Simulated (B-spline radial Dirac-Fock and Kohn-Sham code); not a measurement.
## At⁶⁺: scattering cross sections and density moments

System: the At⁶⁺ ion, 1s2 2s2 2p6 3s2 3p6 3d10 4s2 4p6 4d10 4f14 5s2 5p6 5d10 6s1.

The run's input, task.json:

```json
{"items": [{
  "Z": 85,
  "q": 6,
  "cfg": [[1, 0, 2], [2, 0, 2], [2, 1, 6], [3, 0, 2], [3, 1, 6], [3, 2, 10], [4, 0, 2], [4, 1, 6], [4, 2, 10], [4, 3, 14], [5, 0, 2], [5, 1, 6], [5, 2, 10], [6, 0, 1]],
  "A": 210,
  "rrms": 5.5391,
  "do": ["scatter"],
  "s": [0.0, 0.05, 0.1, 0.15, 0.2, 0.25, 0.3, 0.35, 0.4, 0.45, 0.5, 0.6, 0.7, 0.8, 0.9, 1.0, 1.1, 1.2, 1.4, 1.6, 1.8, 2.0, 2.5, 3.0, 3.5, 4.0, 5.0, 6.0],
  "pz": [0, 0.1, 0.2, 0.3, 0.4, 0.5, 0.6, 0.8, 1.0, 1.2, 1.4, 1.6, 1.8, 2.0, 2.5, 3.0, 4.0, 5.0, 7.0, 10.0, 15.0, 20.0, 30.0, 40.0, 60.0, 100.0],
  "hv_scatter": [2000, 8047.8, 10000, 17479.3, 30000, 100000, 200000, 500000]
}]}
```

Launch: `python xray_run.py task.json out`

Model: configuration-average Dirac-Fock orbitals. Program: an atomic code on a B-spline grid.

| Property | Result |
| --- | --- |
| Sum of ⟨r⟩ | 35.90 bohr |
| Sum of ⟨r²⟩ | 30.37 bohr² |
| Sum of ⟨1/r⟩ | 682.84 per bohr |
| Langevin diamagnetic susceptibility | -24.1 × 10⁻⁶ cm³/mol |
| Lamb shielding (α²/3)Σ⟨1/r⟩ | 12120 ppm |

Coherent scattering is the Thomson cross section weighted by f₀², without anomalous dispersion; incoherent scattering is Klein-Nishina weighted by S. The Lamb formula is the non-relativistic shielding expression. Electron correlation is left out.

```
hν (keV)  coherent (b)  incoherent (b)  incoherent per electron (b)
       2          3873           1.650                       0.0209
  8.0478          2184           10.20                        0.129
      10          1830           12.58                        0.159
 17.4793          1032           19.23                        0.243
      30         515.0           25.60                        0.324
     100         80.43           32.25                        0.408
     200         23.78           29.46                        0.373
     500         4.365           22.21                        0.281
```

Incoherent scattering overtakes coherent scattering between 100 and 200 keV.

Values without a named source are computed, but for edge energies of neutral atoms, which are taken from tables.
